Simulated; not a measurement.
Name a neutral molecule of B, C, Si and H with HOMO–LUMO gap (B3LYP/def2-TZVPP) between 4.15 and 4.45 eV and HOMO–LUMO gap (PBE0/def2-TZVPP) between 4.50 and 4.80 eV (PBE0-D4/def2-TZVP geometry).

`CB1B[SiH2]1` (4.18 eV, 4.55 eV); `B[SiH]1CC1=C` (4.30 eV, 4.67 eV); `C=CB1C[SiH2]1` (4.26 eV, 4.61 eV); `B1C[SiH2]B[SiH2]1` (4.27 eV, 4.62 eV); `CB[SiH]1C[SiH2]1` (4.28 eV, 4.64 eV); `[SiH3]B1C[SiH]1[SiH3]` (4.39 eV, 4.72 eV). Other molecules can fit too; these were computed, each in one conformer that needn't be the lowest.

B3LYP here is the variant with VWN-RPA as its local correlation; programs differ in this.

Wall-clock time of a run on species here: PBE0-D4/def2-TZVP vibrational analysis, 2 min. It ran on 2 threads of Arm Neoverse V2. Shared host; development build.
